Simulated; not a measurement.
The numbers below are computed, except where a source is named.
The fermium ion Fm20+, 80 electrons, occupied as [Hg] (the NIST ground configuration). Level of theory: Dirac Kohn-Sham, relativistic LDA (MacDonald-Vosko exchange, VWN5 correlation), spin-unpolarised, spherical densities, finite nucleus; Fermi nuclear charge, rms radius 5.89 fm (estimated from 0.836 A^(1/3) + 0.57 fm) (a radial shooting solver on a logarithmic mesh with Libxc functionals).

Normalised radial functions P(r) = r R(r) (large component), r in bohr:

```
   r/bohr * 6p3/2 (the largest magnitude, 1.18, reaches the edge; | marks zero)
0.0008769                             *
 0.001013                             *
  0.00117                             *
  0.00134                             *
 0.001547                             *
 0.001773                             *
 0.002048                             *
 0.002346                             *
 0.002709                             *
 0.003129                             *
 0.003585                             |*
  0.00414                             |*
 0.004743                             |*
 0.005477                             |*
 0.006326                             |*
 0.007247                             | *
  0.00837                             | *
 0.009589                             |  *
  0.01107                             |  *
  0.01279                             |   *
  0.01465                             |   *
  0.01692                             |    *
  0.01939                             |     *
  0.02239                             |     *
  0.02565                             |     *
  0.02963                             |     *
  0.03421                             |     *
   0.0392                             |    *
  0.04527                             |  *
  0.05186                             |*
   0.0599                            *|
  0.06917                         *   |
  0.07925                      *      |
  0.09153                     *       |
   0.1049                    *        |
   0.1211                      *      |
   0.1387                         *   |
   0.1602                             |*
   0.1851                             |     *
    0.212                             |         *
   0.2448                             |           *
   0.2805                             |         *
    0.324                             |   *
   0.3741                         *   |
   0.4286                 *           |
    0.495            *                |
   0.5672             *               |
    0.655                    *        |
   0.7564                             | *
   0.8667                             |             *
    1.001                             |                      *
    1.147                             |                          *
    1.324                             |                        *
    1.517                             |                  *
    1.752                             |          *
    2.024                             |     *
    2.318                             | *
    2.677                             |*
    3.068                             *
    3.543                             *
```

6p3/2 (empty): eigenvalue -356.76 eV, 4 radial nodes at r = 0.0562, 0.156, 0.349, 0.737 bohr, <r> = 1.16 bohr, 90 % of the charge inside 1.60 bohr.

Cost: the run behind this needed 0.16 s (wall time) on one thread (processor not recorded).
